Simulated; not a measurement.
One change: `B[Si](C)(C)S` becomes `C[Si](C)(F)S`.

PBE0-D4/def2-TZVP geometries, multiplicity 1. Each molecule was computed in one conformer, which needn't be the lowest. `B[Si](C)(C)S` holds a close contact that its SMILES doesn't draw: S···B 2.08 Å.

| property | `B[Si](C)(C)S` |
| --- | --- |
| size of the dipole moment (PBE/def2-TZVPP) / D | 2.85 |
| zero-point energy (PBE0-D4/def2-TZVP) / kJ/mol | 277.5 |
| HOMO energy (ωB97M-V/def2-TZVPP) / eV | -8.85 |
| HOMO–LUMO gap (ωB97M-V/def2-TZVPP) / eV | 10.39 |
| ideal-gas entropy at 298 K and 1 bar (rigid rotor, harmonic PBE0-D4/def2-TZVP) / J/(mol·K) | 370 |
| HOMO–LUMO gap (PBE/def2-TZVPP) / eV | 4.74 |

(1) What does the change do to each property? (An estimate is asked.)

Answers

(1) The program gave:
```json
{"property": "size of the dipole moment (PBE/def2-TZVPP) / D", "`C[Si](C)(F)S`": "2.63", "shift": "-0.22"}
{"property": "zero-point energy (PBE0-D4/def2-TZVP) / kJ/mol", "`C[Si](C)(F)S`": "226.5", "shift": "-51.0"}
{"property": "HOMO energy (ωB97M-V/def2-TZVPP) / eV", "`C[Si](C)(F)S`": "-9.58", "shift": "-0.73"}
{"property": "HOMO–LUMO gap (ωB97M-V/def2-TZVPP) / eV", "`C[Si](C)(F)S`": "11.52", "shift": "1.13"}
{"property": "ideal-gas entropy at 298 K and 1 bar (rigid rotor, harmonic PBE0-D4/def2-TZVP) / J/(mol·K)", "`C[Si](C)(F)S`": "374", "shift": "4"}
{"property": "HOMO–LUMO gap (PBE/def2-TZVPP) / eV", "`C[Si](C)(F)S`": "5.53", "shift": "0.79"}
```

With PBE0 the HOMO falls by 0.61 eV and the LUMO rises by 0.41 eV, so the gap widens by about 1.02 eV. PBE moves the HOMO by -0.43 eV and ωB97M-V by -0.73 eV. The zero-point energy changes by -51.0 kJ/mol with -6 modes. Dipoles are sizes alone; their direction can turn.

Positive LUMOs are unbound, so they and the gaps depend on the basis.

Wall-clock times of runs on species here (12 to 14 atoms): PBE0-D4/def2-TZVPP single point (2 runs), 3.8 to 5.5 s each; B97M-V/def2-TZVPP single point (2 runs), 11 to 14 s each; wB97M-V/def2-TZVPP single point (2 runs), 14 to 20 s each; PBE0-D4/def2-TZVP relaxation (2 runs), 29 to 40 s each; PBE0-D4/def2-TZVP vibrational analysis (2 runs), 3 to 4.5 min each. They ran on 4 threads of Arm Neoverse V1. The hosts were shared, so the times are rough. The program was a development build.
